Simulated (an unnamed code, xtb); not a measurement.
## Two structures of CH4B2Br−

Structure X is `[BH2-]=CBBr`, a singlet and structure Y is a singlet given by its coordinates. Both are isolated ions in the gas phase, relaxed with PBE0-D3(BJ)/def2-SVPD; the shapes shown needn't be the lowest conformers.

X (Å):

```yaml
atoms:
  - { symbol: C, position_ang: [-0.5306, -1.2522, -1.4869] }
  - { symbol: B, position_ang: [-1.1201, -1.6857, -0.1869] }
  - { symbol: B, position_ang: [-0.1958, 0.1044, -1.9504] }
  - { symbol: Br, position_ang: [-0.4840, 1.7716, -0.8495] }
  - { symbol: H, position_ang: [-1.3460, -2.8684, 0.0593] }
  - { symbol: H, position_ang: [-1.4085, -0.8955, 0.6977] }
  - { symbol: H, position_ang: [-0.3016, -2.0366, -2.2282] }
  - { symbol: H, position_ang: [0.2853, 0.4237, -3.0198] }
```

Y (Å):

```yaml
atoms:
  - { symbol: C, position_ang: [-0.1569, -1.1429, -1.6263] }
  - { symbol: B, position_ang: [0.5118, -1.7613, -0.5457] }
  - { symbol: B, position_ang: [-1.0007, -0.7749, -0.4151] }
  - { symbol: Br, position_ang: [-0.8535, 1.2942, 0.4085] }
  - { symbol: H, position_ang: [-0.1367, -0.9578, -2.6932] }
  - { symbol: H, position_ang: [1.4286, -2.3964, -0.0865] }
  - { symbol: H, position_ang: [-2.1484, -1.0537, -0.1243] }
  - { symbol: H, position_ang: [-0.2832, -1.4619, 0.5160] }
```

Close contacts (Å): C1–B2 1.41, C1–B3 1.52, B2–B3 1.81, B3–Br4 2.23, C1–H5 1.08, B2–H6 1.21, B2–H8 1.36, B3–H7 1.22, B3–H8 1.36.

Q: Which of the two would you expect CCSD(T)/def2-SVPD + ΔMP2/def2-TZVPPD electronic energies to favour?

A: Structure X; the calculation gives E(Y) − E(X) = +0.653 eV.

How the difference moves with the method:

```tsv
level	geometry	E(Y) − E(X) (eV)	departure from the last row (eV)	job, with rough time for the two
PBE0-D3(BJ)/def2-SVPD	PBE0-D3(BJ)/def2-SVPD	+0.440	−0.212	optimisation, 4.1 min
HF/def2-SVPD	PBE0-D3(BJ)/def2-SVPD	+0.971	+0.318	part of the CCSD(T) run
MP2/def2-SVPD	PBE0-D3(BJ)/def2-SVPD	+0.536	−0.117	part of the CCSD(T) run
CCSD(T)/def2-SVPD	PBE0-D3(BJ)/def2-SVPD	+0.605	−0.048	single point
CCSD(T)/def2-SVPD + ΔMP2/def2-TZVPPD	PBE0-D3(BJ)/def2-SVPD	+0.653		single point, 2.8 min
```

The levels shown agree on the order. The largest departure from CCSD(T)/def2-SVPD + ΔMP2/def2-TZVPPD is that of HF/def2-SVPD, 0.318 eV. Levels run at GFN2-xTB geometries aren't shown. The last row adds to CCSD(T) the change of the MP2 difference between the two basis sets, here +0.048 eV.

With harmonic frequencies from PBE0-D3(BJ)/def2-SVPD (ideal gas, rigid rotor, one conformer each, 298.15 K, 1 atm): on the last row, ΔE + ΔZPE = +0.667, ΔH = +0.661, ΔG = +0.677 eV.

The correlated steps freeze 12 core orbitals; the filled d shell of Br is correlated, in a basis made for valence electrons. Mirror images aren't counted in ΔG. Run with the unnamed code; the last row on 2 threads of AMD EPYC (Zen 3) on a shared host.

Run times: 14 timed runs behind this (inputs of 8 atoms), on 2 threads of AMD EPYC (Zen 3). The machines were shared, so the times are rough. The unnamed code was a development build.
